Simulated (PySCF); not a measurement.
# Electron correlation in Mo (molybdenum, neutral)

[Kr] 4d4 5s2, high-spin 5D determinant (an excited configuration). Computed with PySCF 2.14 in x2c-TZVPPall with one added diffuse shell each of s, p, d, f type (9s7p7d3f1g, 95 functions), with the spin-free X2C one-electron Hamiltonian (Gaussian nucleus). Frozen: [Ar] 3d10; 14 electrons correlated.

| level | correlation energy (mhartree) |
| --- | --- |
| CCSD | -382.90 |
| (T) | -14.92 |
| CCSD(T) | -397.82 |

Diagnostics: T1 = 0.027, D1 = 0.1305, largest double amplitude 0.059.

Cost of the coupled-cluster step: of the order of 110 core-seconds, for 14 correlated electrons.

Iterations:

```
CC2 = 0
CCSD nocc = (np.int64(9), np.int64(5)), nmo = (81, 81)
frozen orbitals [[0, 1, 2, 3, 4, 5, 6, 7, 8, 9, 10, 11, 12, 13], [0, 1, 2, 3, 4, 5, 6, 7, 8, 9, 10, 11, 12, 13]]
max_cycle = 100
direct = 0
conv_tol = 1e-08
conv_tol_normt = 1e-06
diis_space = 8
diis_start_cycle = 0
Init t2, MP2 energy = -0.372863098815796
Init E_corr(UCCSD) = -0.372863098824445
cycle = 1  E_corr(UCCSD) = -0.372395417831118  dE = 0.000467680993  norm(t1,t2) = 0.0910428
cycle = 2  E_corr(UCCSD) = -0.380286740832426  dE = -0.007891323  norm(t1,t2) = 0.0315823
cycle = 3  E_corr(UCCSD) = -0.381918834173239  dE = -0.00163209334  norm(t1,t2) = 0.0188888
cycle = 4  E_corr(UCCSD) = -0.382799266124971  dE = -0.000880431952  norm(t1,t2) = 0.00731843
cycle = 5  E_corr(UCCSD) = -0.382676165397958  dE = 0.000123100727  norm(t1,t2) = 0.0054321
cycle = 6  E_corr(UCCSD) = -0.382914391778306  dE = -0.00023822638  norm(t1,t2) = 0.00308178
cycle = 7  E_corr(UCCSD) = -0.382941332886147  dE = -2.69411078e-05  norm(t1,t2) = 0.00203397
cycle = 8  E_corr(UCCSD) = -0.382865951828229  dE = 7.53810579e-05  norm(t1,t2) = 0.00145361
cycle = 9  E_corr(UCCSD) = -0.382893913731907  dE = -2.79619037e-05  norm(t1,t2) = 0.000723187
cycle = 10  E_corr(UCCSD) = -0.382899395878015  dE = -5.48214611e-06  norm(t1,t2) = 0.00024906
cycle = 11  E_corr(UCCSD) = -0.382895802043259  dE = 3.59383476e-06  norm(t1,t2) = 0.000124434
cycle = 12  E_corr(UCCSD) = -0.382895871511784  dE = -6.9468525e-08  norm(t1,t2) = 6.78626e-05
cycle = 13  E_corr(UCCSD) = -0.382896280481396  dE = -4.08969612e-07  norm(t1,t2) = 3.07934e-05
cycle = 14  E_corr(UCCSD) = -0.382896819133339  dE = -5.38651943e-07  norm(t1,t2) = 1.25002e-05
cycle = 15  E_corr(UCCSD) = -0.382896806184139  dE = 1.29491997e-08  norm(t1,t2) = 5.39536e-06
cycle = 16  E_corr(UCCSD) = -0.38289670656668  dE = 9.96174594e-08  norm(t1,t2) = 2.03455e-06
cycle = 17  E_corr(UCCSD) = -0.38289669606841  dE = 1.04982694e-08  norm(t1,t2) = 8.92582e-07
cycle = 18  E_corr(UCCSD) = -0.382896726353068  dE = -3.02846581e-08  norm(t1,t2) = 4.05843e-07
cycle = 19  E_corr(UCCSD) = -0.382896731115599  dE = -4.7625302e-09  norm(t1,t2) = 1.79648e-07
UCCSD converged
E(UCCSD) = -4046.495390235205  E_corr = -0.3828967311155985
UCCSD(T) correction = -0.0149178159863069
```

This basis was not built for core-valence correlation, so the inner-shell part is incomplete.
